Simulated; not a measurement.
`C=C[Si](N)(Cl)OC` + `F[SiH2]N[SiH2]Cl` → `CN([SiH2]F)[SiH2]Cl` + `C=C[Si](N)(O)Cl`  (substitution at a C–O bond)

Program: an electronic-structure code. Geometries: PBE0-D4/def2-TZVP. ΔE: electronic, gas phase. CCSD(T)/CBS adds triple-zeta CCSD(T) − MP2 to the extrapolated MP2 energy (def2 sets, frozen cores). DFT in def2-TZVPP. One conformer a species, not always the lowest.

```json
{"level": "PBE", "ΔE (kJ/mol)": "-11.1"}
{"level": "HF/def2-QZVPP", "ΔE (kJ/mol)": "0.2"}
```

**Question.** What does CCSD(T)/CBS give? (Estimate.)

**Answer.** The calculation gave: -13.4 kJ/mol. The listed levels differ from it by 2.3, 13.6 kJ/mol.

Largest T1 diagnostic among the species: 0.011.

In def2-TZVPP, CCSD(T) changes the Hartree–Fock value by −13.1 kJ/mol (the triples alone add −1.6 kJ/mol) and MP2 changes it by −16.4 kJ/mol. The D4 term adds −3.4 kJ/mol with B3LYP and −1.7 kJ/mol with PBE0; it sums over pairs of atoms, weighted by their polarisabilities, and B3LYP, whose exchange is more repulsive, gets the larger term.

B3LYP here is the variant with VWN-RPA as its local correlation; programs differ in this.

CCSD(T)/CBS has its own doubt, a few kJ/mol and more with outer-core shells, so smaller differences from it don't rank the levels.

Wall-clock times of runs on species here (10 to 15 atoms): PBE0-D4/def2-TZVPP single point (4 runs), 2.6 to 7 s each on 2 to 4 threads, plus one NVIDIA H100 GPU for 3 of the runs; PBE0-D4/def2-TZVP vibrational analysis, 1.9 min on 4 threads. The processor was AMD EPYC 7R13 (where recorded). Some hosts and some GPUs were shared, so the times are rough. The program was a development build.
